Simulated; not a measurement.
Coulomb parameter of the 4f shell of the terbium ion Tb3+ in the model configuration [Xe] 4f7 6s1, as a second difference U = [E(n + 0.5) + E(n - 0.5) - 2 E(n)] / (0.5)^2 with all orbitals relaxed. "Bare": the charge of the atom changes with n. "Screened": the 6s shell takes up the change at fixed total charge, which measures U(4f,4f) + U(6s,6s) - 2 U(4f,6s). Method: scalar-relativistic Kohn-Sham, PBE, spin-unpolarised, spherical densities, finite nucleus; Fermi nuclear charge, rms radius 5.06 fm; computed with a radial shooting solver on a logarithmic mesh with Libxc functionals. Estimate both.

Answer. U(bare) = 20.355 eV, U(screened by 6s) = 8.738 eV, against the Slater integral F0(4f,4f) = 32.121 eV with frozen orbitals.

Timing: 5 timed runs behind this needed 0.1 s of wall time each, on one thread (processor not recorded).
